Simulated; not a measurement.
The numbers below are computed, except where a source is named.
Ba, configuration [Xe] 6s1 6p1 (not the ground configuration).

Code: a radial shooting solver on a logarithmic mesh with Libxc functionals. Model: scalar-relativistic Kohn-Sham, PBEsol, spin-polarised, spherical densities, point nucleus; open shells are filled with parallel spins first (spin-orbit coupling, left out, can overturn this in heavy ions).

Energy parts (hartree):
| part | energy |
|---|---|
| total | -8132.3033 |
| kinetic | 8584.6913 |
| electron-nucleus | -19679.3212 |
| Hartree | 3156.5524 |
| exchange-correlation | -194.2259 |

Orbitals (lengths in bohr, moments of r in powers of bohr; <r^-3> diverges for s and p1/2; r(max) is where P^2 peaks):
orbital	occ.	eigenvalue (hartree)	r(max)	<r^2>	<r^-3>	<r^4>
1s up	1	-1368.684	0.01643	0.0008889	-	2.076e-06
1s down	1	-1368.683	0.01643	0.0008889	-	2.076e-06
2s up	1	-216.3763	0.09291	0.01422	-	0.0003470
2s down	1	-216.3760	0.09291	0.01422	-	0.0003470
2p up	3	-194.0573	0.07464	0.01130	7022	0.0002526
2p down	3	-194.0570	0.07464	0.01130	7022	0.0002526
3s up	1	-45.69495	0.2665	0.09750	-	0.01441
3s down	1	-45.69459	0.2665	0.09750	-	0.01441
3p up	3	-38.54088	0.2607	0.09754	1381	0.01507
3p down	3	-38.54050	0.2607	0.09754	1381	0.01507
3d up	5	-28.14462	0.2151	0.08393	189.8	0.01274
3d down	5	-28.14426	0.2151	0.08393	189.8	0.01274
4s up	1	-8.98840	0.6250	0.5127	-	0.3836
4s down	1	-8.98766	0.6250	0.5127	-	0.3835
4p up	3	-6.68029	0.6537	0.5827	289.3	0.5104
4p down	3	-6.67948	0.6537	0.5827	289.3	0.5102
4d up	5	-3.32999	0.6954	0.7451	31.93	0.9151
4d down	5	-3.32888	0.6954	0.7449	31.94	0.9144
5s up	1	-1.27609	1.470	3.013	-	13.45
5s down	1	-1.27282	1.470	3.005	-	13.34
5p up	3	-0.72581	1.670	4.179	39.17	27.25
5p down	3	-0.72113	1.670	4.133	39.45	26.43
6s up	1	-0.15145	4.116	24.40	-	891.8
6p up	1	-0.07242	5.197	40.04	3.092	2472

The highest occupied level is 6p up at -1.971 eV. The density falls to 0.001 e/bohr^3 at r = 5.63 bohr. Summed over all electrons, <r^2> = 109.1 bohr^2, which gives a Langevin (diamagnetic) susceptibility term of -86.4 x 10^-6 cm^3/mol.

Run time: the run behind this took 0.28 s on one thread (processor not recorded).
